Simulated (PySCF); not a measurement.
# Finite-field polarisability of Re⁺ (rhenium, charge +1)

[Xe] 4f14 5d5 6s1, high-spin 7S determinant. All numbers are calculated (PySCF 2.14, a scalar-relativistic core potential, in def2-TZVPPD with the def2 core potential (60 electrons) (6s5p3d2f1g, 59 functions)). Frozen: 5s2 5p6. Energy changes in a uniform field (μhartree):

```
axis  F (au)        HF       MP2      CCSD   CCSD(T)
   x  0.0023   -95.798   -87.496   -88.470   -88.255
   x  0.0046  -383.143  -349.984  -353.868  -353.008
```

Derive α along x at CCSD(T) from the two fields.

With ΔE = −αF²/2 − γF⁴/24, α = −(16 ΔE(F) − ΔE(2F))/(6F²) = 33.37 bohr³.

And the mean polarisability at each level?

HF 36.22, MP2 33.08, CCSD 33.45, CCSD(T) 33.37 bohr³.
